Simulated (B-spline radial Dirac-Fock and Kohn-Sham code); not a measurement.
**Scattering functions of Pu³¹⁺**

System: the Pu³¹⁺ ion in the configuration [Kr] 4d10 4f14 5s2 5p1.

Level of theory: configuration-average Dirac-Fock orbitals; an atomic code on a B-spline grid. f₀ is the Fourier transform of the spherical electron density, S the Waller-Hartree incoherent function, and s = sin θ/λ. The electron scattering factor follows from the Mott-Bethe formula f_e = 0.023934 Å⁻¹·(Z − f₀)/s².

```
s (Å⁻¹)      f₀       S  f_e (Å)
      0  63.000   0.000        –
   0.05  62.896   0.091  297.782
    0.1  62.584   0.359   75.191
   0.15  62.071   0.795   33.964
    0.2  61.364   1.382   19.528
   0.25  60.477   2.102   12.837
    0.3  59.423   2.930    9.195
   0.35  58.219   3.844    6.991
    0.4  56.884   4.821    5.552
   0.45  55.436   5.840    4.558
    0.5  53.895   6.884    3.840
    0.6  50.612   8.994    2.885
    0.7  47.186  11.076    2.287
    0.8  43.743  13.101    1.879
    0.9  40.389  15.059    1.584
      1  37.199  16.949    1.359
    1.1  34.225  18.767    1.182
    1.2  31.494  20.510    1.039
    1.4  26.803  23.754    0.821
    1.6  23.098  26.690    0.663
    1.8  20.255  29.378    0.545
      2  18.109  31.882    0.454
    2.5  14.714  37.474    0.304
      3  12.577  41.987    0.217
    3.5  10.746  45.391    0.163
      4   9.077  47.958    0.127
      5   6.602  51.647    0.084
      6   5.296  54.227    0.059
```

f₀ starts at the number of electrons, 63, and has fallen to half at s ≈ 1.20 Å⁻¹. The sum of ⟨r²⟩ over the electrons is 5.678 bohr². For an ion f_e diverges as s goes to zero, because of the net charge.

Values without a named source are computed, but for edge energies of neutral atoms, which are taken from tables.
